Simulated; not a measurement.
C3H3F2I, SMILES `FC(F)/C=C/I`. The species carries charge 0 and has multiplicity 1. I takes the def2 core potential.

```xyz
9

F    -0.5691   -1.2517    1.7215
C    -0.7871   -0.7885    0.4610
F    -0.4264   -1.7668   -0.4022
C     0.0017    0.4606    0.2439
C     0.8480    0.5978   -0.7607
I     1.9510    2.3151   -1.0996
H    -1.8667   -0.6298    0.3545
H    -0.1775    1.2499    0.9657
H     1.0261   -0.1866   -1.4841
```

Question: List the harmonic frequencies (cm⁻¹, unscaled) at PBE0-D4/def2-TZVP. (Best estimate.)

Answer: the program gave: 97, 136, 153, 224, 422, 515, 616, 756, 832, 968, 992, 1101, 1179, 1208, 1306, 1374, 1397, 1703, 3059, 3203, 3233.

Question: Is this a minimum?

Answer: Yes, all 21 modes are real.

Question: Give the ideal-gas thermochemistry at 298.15 K and 1 bar (rigid rotor, harmonic oscillator; point group C1, symmetry number 1).

Answer: Zero-point energy 146.4 kJ/mol; H(298) − E = 165.6 kJ/mol; entropy 354.6 J/(mol·K), of which translation 175.2, rotation 122.1, vibration 57.4; G(298) − E = 59.9 kJ/mol. Modes under 100 cm⁻¹ are hindered rotations or soft bends, so the harmonic entropy is rough.

Question: Rotational constants (cm⁻¹)?

Answer: 0.277, 0.01939, 0.01847.

Wall-clock times of runs on this molecule (9 atoms): PBE0-D4/def2-TZVP relaxation, 41 s; PBE0-D4/def2-TZVP vibrational analysis, 2.7 min. They ran on 4 threads of Arm Neoverse V2. The hosts were shared, so the times are rough. The program was a development build.
